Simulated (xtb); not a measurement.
Someone meant to run xtb with GFN2-xTB on C$_{2}$F$_{3}$O$_{2}$, charge -1, singlet, at a GFN2-xTB geometry (a state made from the parent by changing its charge), atoms displaced at random by about 0.06 Å a coordinate.

Input for xtb:
```
$ xtb mol.xyz --gfn 2 --chrg -1 --uhf 0 --opt --iterations 3 --json

# file mol.xyz
7

O      1.37707225    -1.28275319     0.27694730
C      1.06382626    -0.10595560    -0.05464789
O      1.64627122     0.95054722    -0.15442258
C     -0.52313118     0.07393467     0.00939183
F     -1.17729794    -0.37463360     1.01798448
F     -0.92851434     1.34128648    -0.20444083
F     -1.19846064    -0.48932009    -1.12308030
```

Output, abridged:

```
          :  Broyden damping             0.4000000          :
          :  net charge                         -1          :
          :  unpaired electrons                  0          :
          ...................................................

 iter      E             dE          RMSdq      gap      omega  full diag
   1    -26.8911472 -0.268911E+02  0.678E+00    4.63       0.0  T
   2    -26.9622178 -0.710706E-01  0.321E+00    4.62       1.0  T
   3    -26.9657178 -0.350001E-02  0.180E+00    4.82       1.0  T

   *** convergence criteria cannot be satisfied within 3 iterations ***

         #    Occupation            Energy/Eh            Energy/eV
      -------------------------------------------------------------
         1        2.0000           -0.7179454             -19.5363
       ...           ...                  ...                  ...
        15        2.0000           -0.3532639              -9.6128
        16        2.0000           -0.3474548              -9.4547
        17        2.0000           -0.3448231              -9.3831
        18        2.0000           -0.3389099              -9.2222
        19        2.0000           -0.2582890              -7.0284
ERROR STOP

Error termination. Backtrace:
        20        2.0000           -0.2492392              -6.7821
        21        2.0000           -0.2207377              -6.0066 (HOMO)
        22                         -0.0436377              -1.1874 (LUMO)
        23                          0.1240092               3.3745
        24                          0.2036291               5.5410
        25                          0.2780438               7.5660
        26                          0.4164081              11.3310
       ...                                ...                  ...
        28                          0.8957493              24.3746
      -------------------------------------------------------------
                  HL-Gap            0.1771000 Eh            4.8191 eV
             Fermi-level           -0.1321877 Eh           -3.5970 eV

########################################################################
[ERROR] Program stopped due to fatal error
-3- Single point calculation terminated
-2- xtb_calculator_singlepoint: Electronic structure method terminated
-1- scf: Self consistent charge iterator did not converge
########################################################################

abnormal termination of xtb
```

### Question
Diagnose this run.

### Answer
--iterations 3 is too few SCF cycles. The run doesn't converge: `-1- scf: Self consistent charge iterator did not converge`. Mend: leave the default.
```diff
-$ xtb mol.xyz --gfn 2 --chrg -1 --uhf 0 --opt --iterations 3 --json
+$ xtb mol.xyz --gfn 2 --chrg -1 --uhf 0 --opt --json
```
The mended run converges to -26.88003 Eh.
